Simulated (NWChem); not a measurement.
Molecule: C2H4BNO2; SMILES NB1OC=CO1

```xyz
10

N      0.0000     0.0000    -2.0807
B      0.0000     0.0000    -0.6817
O      0.0000    -1.1396     0.1148
C      0.0000    -0.6699     1.4011
C      0.0000     0.6699     1.4011
O      0.0000     1.1396     0.1148
H      0.0000     0.8523    -2.6201
H      0.0000    -0.8523    -2.6201
H      0.0000    -1.3903     2.2159
H      0.0000     1.3903     2.2159
```
Atoms are numbered in this order, from 1.

The geometry was optimised at PBE0/def2-SVP.

Task: Give the principal values of the shielding tensors (ppm) of N1, B2, O3, C4 from B3LYP/6-31G* (spherical d), GIAO (NWChem), with their diamagnetic and paramagnetic parts as GIAO splits them.

Result: 
```
atom    σ11    σ22    σ33  isotropic  diamagnetic  paramagnetic
----  -----  -----  -----  ---------  -----------  ------------
N1    197.9  228.9  255.9      227.5        319.9         -92.3
B2     72.7   97.5  103.3       91.2        200.6        -109.4
O3     77.9  169.1  298.5      181.8        391.0        -209.2
C4     -8.9   87.1  116.8       65.0        254.7        -189.6
```
